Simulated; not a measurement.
`[CH3][AlH][SiH2]S` + `COB(N)Br` → `CO[SiH2][AlH][CH3]` + `NB(S)Br`  (redistribution)

Isolated molecules relaxed with PBE0-D4/def2-TZVP; ΔE leaves out vibrations. CCSD(T)/CBS adds triple-zeta CCSD(T) − MP2 to the extrapolated MP2 energy (def2 sets, frozen cores). For Br outer-core shells are correlated without core-valence functions, which leaves a few kJ/mol of doubt a bond. Scalar relativity is left out up to krypton. Each species was taken in one conformer, which may not be the lowest.

`[CH3][AlH][SiH2]S`:

```xyz
11

C     1.755   -0.142   -1.582
Al    0.983   -0.209    0.209
Si   -1.418    0.205    0.563
S    -1.805    0.016    2.670
H     1.038    0.133   -2.359
H     2.584    0.574   -1.616
H     2.180   -1.116   -1.846
H     1.906   -0.538    1.462
H    -2.271   -0.759   -0.197
H    -1.828    1.561    0.091
H    -3.123    0.275    2.607
```

`COB(N)Br`:

```xyz
10

C     0.305    1.046    1.315
O     0.228   -0.193    0.645
B    -0.166   -0.342   -0.639
N    -0.213   -1.608   -1.221
Br   -0.683    1.195   -1.732
H     1.001    1.724    0.815
H    -0.675    1.527    1.369
H     0.662    0.846    2.325
H     0.041   -2.433   -0.707
H    -0.499   -1.761   -2.170
```

`CO[SiH2][AlH][CH3]`:

```xyz
14

C     1.806   -0.962   -0.659
O     1.872    0.390   -0.286
Si    0.673    1.457   -0.712
Al   -1.524    0.874    0.268
C    -1.756   -0.719    1.377
H     0.879   -1.438   -0.311
H     2.649   -1.488   -0.207
H     1.866   -1.084   -1.748
H     0.589    1.539   -2.208
H     1.159    2.785   -0.241
H    -2.776    1.817   -0.031
H    -2.535   -0.589    2.134
H    -0.833   -1.022    1.878
H    -2.068   -1.561    0.746
```

`NB(S)Br`:

```xyz
7

N     0.376   -0.993    0.589
B     0.026    0.217    0.004
S    -1.114    0.263   -1.405
Br    0.784    1.846    0.730
H     1.005   -1.047    1.371
H     0.026   -1.880    0.271
H    -1.102    1.594   -1.560
```

```json
{"level": "HF/def2-TZVPP", "ΔE (kJ/mol)": "48.8"}
{"level": "SCS-MP2/def2-TZVPP", "ΔE (kJ/mol)": "39.4"}
```

Question: What does CCSD(T)/CBS give? (An estimate is asked.)

Answer: Computed: +43.0 kJ/mol. The listed levels differ from it by 5.8, -3.6 kJ/mol.

Largest T1 diagnostic among the species: 0.011.

In def2-TZVPP, CCSD(T) changes the Hartree–Fock value by −6.6 kJ/mol (the triples alone add −1.1 kJ/mol) and MP2 changes it by −8.6 kJ/mol.

CCSD(T)/CBS has its own doubt, a few kJ/mol and more with outer-core shells, so smaller differences from it don't rank the levels.

Wall times of runs on species here (7 to 14 atoms): PBE0-D4/def2-TZVPP single point (4 runs), 3.2 to 4.9 s each on 2 to 4 threads; CCSD(T)/def2-TZVPP single point (4 runs), 3 s to 17 min each on 2 to 4 threads, plus one NVIDIA H100 GPU for 2 of the runs; PBE0-D4/def2-TZVP relaxation (4 runs), 39 to 85 s each on 2 to 4 threads, plus one NVIDIA H100 GPU for one of the runs. They ran on AMD EPYC 7R13 or Arm Neoverse V1. The hosts and some GPUs were shared with other jobs. The program was a development build.
